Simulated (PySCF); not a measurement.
Calculated properties of `C[NH][Ga]([Cl])[Br]`

CH4BrClGaN.
Cartesian coordinates in Å at the PBE0-D3(BJ)/def2-SVP level; atoms count from 1:
```
atom  x, y, z in Å
C1    -1.1469    0.1059    0.6708
N2    -0.3044    0.2917   -0.4860
Ga3    1.4139   -0.1994   -0.6383
Cl4    2.5018    0.1505   -2.4387
Br5    2.4420   -1.2028    1.1193
H6    -0.5748   -0.3751    1.4783
H7    -1.5288    1.0628    1.0693
H8    -2.0161   -0.5420    0.4587
H9    -0.7597    0.7204   -1.2839
```

**PBE0-D3(BJ)/def2-SVP geometry optimisation, gas phase (PySCF)**

| Quantity | Value |
| --- | --- |
| Point group | Cs |
| Rotational constants A, B, C | 1.805, 1.260, 0.746 GHz |

From CAM-B3LYP/def2-SVPD ground state, ΔSCF and vertical TDDFT (core frozen in the response) (PySCF):

| Property | Result |
| --- | --- |
| Dipole moment | 2.64 D |
| HOMO energy | -8.78 eV |
| LUMO energy | -0.47 eV |
| HOMO–LUMO gap | 8.31 eV |
| Lowest singlet excitation | 5.11 eV (243 nm, f = 0.004) |
| Strongest line among the 10 lowest singlet transitions | S7 at 6.86 eV (181 nm, f = 0.126) |
| Lowest triplet excitation (Tamm–Dancoff) | 4.72 eV |
| Static isotropic polarisability | 82.9 au |
| Vertical ionisation energy | 9.44 eV |
| Electronic spatial extent ⟨r²⟩ about the centre of nuclear charge | 1363 bohr² |

PBE/pcSseg-2 ground state and GIAO shieldings, non-relativistic (PySCF):

| Quantity | Value |
| --- | --- |
| 13C chemical shifts (computed TMS as zero) by class | 35.4 (C1) ppm |
| 1H chemical shifts (computed TMS as zero) by class | 3.11 (H6/H7/H8), 2.49 (H9) ppm |
| Isotropic shieldings of nuclei other than C and H, by class | 176 (N2), 876 (Cl4), 1295 (Ga3), 2602 (Br5) ppm |

delta-SCF UKS SCAN, pcX-2 on the ionised atom, pcseg-1 elsewhere, spin-free X2C; 2p3/2 from a spin–orbit splitting computed afterwards within the 2p shell (PySCF):

| Property | Result |
| --- | --- |
| Core binding energies | Cl2p3/2 205.7 (Cl4), C1s 291.9 (C1), N1s 404.8 (N2), Cl1s 2828.3 (Cl4) eV |

Monoisotopic mass from the formula: 212.8471 u.

A dipole of 2.64 D is allowed in Cs, and pure rotational transitions are dipole-allowed. The vertical singlet–triplet gap S1 − T1 is 0.39 eV (TDDFT singlet less Tamm–Dancoff triplet; S1: HOMO→LUMO, weight 0.94; T1: HOMO→LUMO, weight 0.89). The dipole equals about 8.8 × 10⁻³⁰ C·m (1 D = 3.33564 × 10⁻³⁰ C·m). The rotational constants make it an asymmetric top with κ = (2B − A − C)/(A − C) = -0.03, midway between the prolate (−1) and oblate (+1) limits. The principal polarisabilities are 62.8, 90.2 and 95.6 au; their mean is the isotropic value. With B = h/(8π²I), that is 505.379 GHz u Å² over I, the principal moments of inertia are 279.9, 401.1 and 677.8 u Å² (most abundant isotopes).

 The calculation (core ionisation apart) is non-relativistic and has no spin–orbit coupling, an omission that weighs most on bromine and gallium. Atoms bound to Ga lack the heavy atom's spin–orbit term in their shielding, so their NMR values are less reliable. NMR classes are plain means over equivalent atoms (diastereotopic ones count apart unless rotation or inversion swaps them), as if these changed places fast; in this geometry the members of some classes differ.

One conformer stands for the species.

Timing: 4 timed runs behind this (inputs of 9 atoms) needed 30 s to 3.1 min of wall time each, on one thread (processor not recorded). Among them: PBE/pcSseg-2 NMR shielding, 2 min; PBE0-D3(BJ)/def2-SVP geometry optimisation, 2.5 min; TDDFT CAM-B3LYP/def2-SVPD, 3.1 min. The times give a sense of scale, and aren't a controlled comparison.
